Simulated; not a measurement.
Calculated with an electronic-structure code (gas phase, PBE0-D4/def2-TZVP geometries, no zero-point term in ΔE). CCSD(T)/CBS adds triple-zeta CCSD(T) − MP2 to the extrapolated MP2 energy (def2 sets, frozen cores). Functionals use def2-TZVPP. Scalar relativity is left out up to krypton. Each species was taken in one conformer, which may not be the lowest.

`Cl[BH][ZnH]` + `CCN(C)C` → `CCN(C)BCl` + `[CH3][ZnH]`  (formal exchange of groups at a B–Zn bond)

```json
{"level": "ωB97M-V", "ΔE (eV)": "-2.31"}
{"level": "r2SCAN", "ΔE (eV)": "-2.33"}
```

(1) What does CCSD(T)/CBS give? (Estimate.)

Largest T1 diagnostic among the species: 0.015.

## Answers

(1) Computed: -2.31 eV. The listed levels differ from it by 0.00, -0.02 eV.

In def2-TZVPP, CCSD(T) changes the Hartree–Fock value by −0.14 eV (the triples alone add −0.02 eV) and MP2 changes it by −0.26 eV.

CCSD(T)/CBS has its own doubt, a few kJ/mol, so smaller differences from it don't rank the levels.

Wall-clock times of runs on species here: PBE0-D4/def2-TZVP vibrational analysis (3 runs), 20 s to 3.3 min each. They ran on 2 to 4 threads of Arm Neoverse V1 or Arm Neoverse V2 (where recorded), plus one NVIDIA H100 GPU for one of the runs. Some shared hosts and GPUs; development build.
